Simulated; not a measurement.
The first iterations of a band of CH$_{6}$B$_{2}$S (10 atoms, charge 0, multiplicity 1).

Theory: RKS B3LYP/def2-SVP.

| Quantity | Value |
| --- | --- |
| movable images | 5 |
| climbing image | yes |
| spring | 50.0 eV/Å² |
| optimiser | quadratic models (default) |
| start path | IDPP |
| force threshold | 0.03 eV/Å |
| iteration limit | 60 |
| end points | relaxed |

Initial state:

```xyz
10
Properties=species:S:1:pos:R:3
B -0.786 1.302 -0.084
C -0.377 -0.029 0.617
B 1.020 -0.443 0.021
S 1.314 -1.811 -1.095
H -1.663 1.329 -0.915
H -0.202 2.329 0.168
H -0.161 0.203 1.679
H -1.131 -0.826 0.534
H 2.020 0.182 0.274
H 0.049 -2.289 -1.196
```

Final state:

```xyz
10
Properties=species:S:1:pos:R:3
B -0.788 1.294 -0.085
C -0.631 -0.209 0.296
B 0.547 -0.772 -0.583
S 2.185 -1.186 0.010
H -1.239 1.608 -1.161
H -0.430 2.171 0.666
H -0.479 -0.379 1.373
H -1.527 -0.749 -0.068
H 0.421 -0.940 -1.770
H 2.025 -0.890 1.324
```

| iteration | highest image above the first end (eV) | largest band force component (eV/Å) |
| --- | --- | --- |
| 1 | 0.339 | 1.294 |
| 2 | 0.224 | 1.341 |

Problem. Does the band converge within its limit, and where does its top end?

Solution. The run converged. It ended after 6 iterations with the highest image 0.100 eV above the first end. Another band between the same ends (5 images) ends at a top of the same energy, where a vibrational analysis finds 1 clearly imaginary mode.

Time of the run: 110 s on 1 thread of Arm Neoverse V2 (shared host), peak memory 0.17 GiB.
